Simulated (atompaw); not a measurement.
Building the PAW (atompaw) potential for curium (Cm) (PBE, scalar-relativistic).

atompaw 4.2.0.5 input, output lines left out:

```
Cm 96
GGA-PBE scalarrelativistic loggrid 2001 logderivrange -7 5 301
7 7 6 5 0 0
7 0 0
7 1 0
6 2 1
5 3 7
0 0 0
c
c
c
c
c
v
v
c
c
c
c
v
v
c
c
c
v
c
v
3
2.50 2.20 2.20 1.50
n
n
y
-0.25
n
y
0.05
n
custom rrkj gramschmidtortho sinc
bessel
1.60
2.10
2.50
2.50
2.50
2.50
1.55
2.50
```

All-electron outer shells of the reference configuration (PBE, scalar-relativistic, ld1.x):

```csv
shell,level (eV),outermost node (bohr),outermost maximum (bohr)
5p,-261.37,0.38,0.65
5d,-134.93,0.40,0.73
6s,-69.97,0.72,1.23
6p,-39.80,0.82,1.49
5f,-20.66,0.40,0.91
7s,-15.89,1.59,3.00
6d,-14.52,0.98,2.11
7p,-10.52,2.00,3.90
```

Does the generator finish with these settings?

No. atompaw 4.2.0.5 stopped with "atompaw: The overlap operator has at least one negative eigenvalue!": the overlap operator built from these waves and projectors is not positive definite.

Timing: the atompaw run behind this lasted 20 s of wall time on one thread (processor not recorded).
